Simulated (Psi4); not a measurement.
The Psi4 input:
```
memory 2 GB

molecule mol {
0 2
  S    -0.000000   -0.000000   -0.585537
  F     0.000000    0.000000    1.040954
}

set basis 6-311g**
set reference uhf
set freeze_core true
set mp2_type conv
set scf_type pk
set puream true
set d_convergence 1e-8

energy('mp2')
print_variables()
```

### Question
Estimate the SCF-reference <S^2> that MP2/6-311G** returns for this input.

### Answer
0.760

This value belongs to the state on which the SCF converged, which isn't shown to be the lowest.
